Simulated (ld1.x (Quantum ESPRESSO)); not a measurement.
## An all-electron radial function and its pseudo partner (Po (Z = 84))

Columns: radius, all-electron u(r) and pseudo u(r) of the 5d shell (level -33.23 eV) of polonium in the configuration [Xe] 4f14 5d10 6s2 6p4; PBE, scalar-relativistic, ultrasoft scheme, ld1.x (Quantum ESPRESSO) 7.5.

```tsv
r (bohr)	all-electron	pseudo
0.100	0.3710	0.0070
0.200	-0.1538	0.0524
0.300	-0.5367	0.1582
0.400	-0.3923	0.3217
0.500	-0.0014	0.5176
0.600	0.4018	0.7103
0.700	0.7158	0.8688
0.800	0.9184	0.9771
0.900	1.0221	1.0354
1.000	1.0503	1.0507
1.100	1.0267	1.0267
1.200	0.9705	0.9705
1.300	0.8960	0.8960
1.400	0.8135	0.8135
1.500	0.7294	0.7294
1.600	0.6479	0.6479
1.700	0.5714	0.5714
1.800	0.5012	0.5012
1.900	0.4377	0.4377
2.000	0.3809	0.3809
2.100	0.3305	0.3305
2.200	0.2862	0.2862
2.300	0.2473	0.2473
2.400	0.2134	0.2134
2.500	0.1838	0.1838
2.600	0.1582	0.1582
```

(1) How many radial nodes do the two functions have?

(2) At about which radius was the pseudo-wave matched?

(3) Is the pseudo-wave norm-conserving?

Answers

(1) The all-electron 5d function has n − l − 1 = 2; the pseudo-wave has 0, since the states of the same l below it are removed with the core.

(2) 1.05 bohr, where the columns begin to agree (steps of 0.10 bohr).

(3) No, it belongs to an ultrasoft set: the norm inside the radius is not constrained, and the difference is carried by the augmentation charge.

The calculation behind this took 2.1 s of wall time on one thread (processor not recorded).
